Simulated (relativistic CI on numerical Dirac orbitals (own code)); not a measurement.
**Sensitivity of the levels of Og LXIX to α and to the nuclear radius**

These numbers are calculated, not measured: Dirac-Coulomb-Breit CI, separate exchange-only KLI orbitals for each configuration, derivatives by finite differences, unscaled Slater integrals, QED left out (own radial code, finite nucleus).

CI space (outside the closed core [Ar] 3d10 4p6 4d10): 4s2 4f4, 4s2 4f3 5s, 4s2 4f2 5s2, 4s2 4f3 5p, 4s2 4f2 5s 5p, 4s 4f3 5s2, 4f4 5s2. Levels of other configurations are missing.

With x = (α/α₀)² − 1 an excitation energy changes as ω = ω₀ + qx; K = 2q/ω₀ is the relative enhancement. Terms are leading LS components, so labels can repeat. The field-shift factor is F = δν/δ⟨r²⟩ for the transition from the lowest level.

Lowest level 4s2 4f4 3H_4.

```csv
Level,ω₀ (cm⁻¹),q (cm⁻¹),F (GHz/fm²)
4s2 4f4 3F_2,68537,-362.9,6.23
4s2 4f4 3P_0,223603,9218,28.2
4s2 4f4 5I_5,422296,430600,255
4s2 4f4 5I_4,458824,426000,256
4s2 4f4 5F_1,478883,432200,260
4s2 4f4 3K_6,484144,427600,262
4s2 4f4 3L_7,489025,418600,259
4s2 4f4 3M_8,491700,411800,257
4s2 4f4 3G_3,496017,427400,261
4s2 4f4 5G_2,502264,429000,262
4s2 4f4 3F_3,512784,431500,264
4s2 4f4 3P_2,531492,434000,268
4s2 4f4 3I_5,554337,426600,268
```

At this charge energies of transitions that change n are usually good to better than 1 %, and those within a shell (Δn = 0) to a few per cent.

**Question.** Which transition from the lowest level has the largest |K|?

**Answer.** 4s2 4f4 5I_5 at 422296 cm⁻¹, K = 2.04.
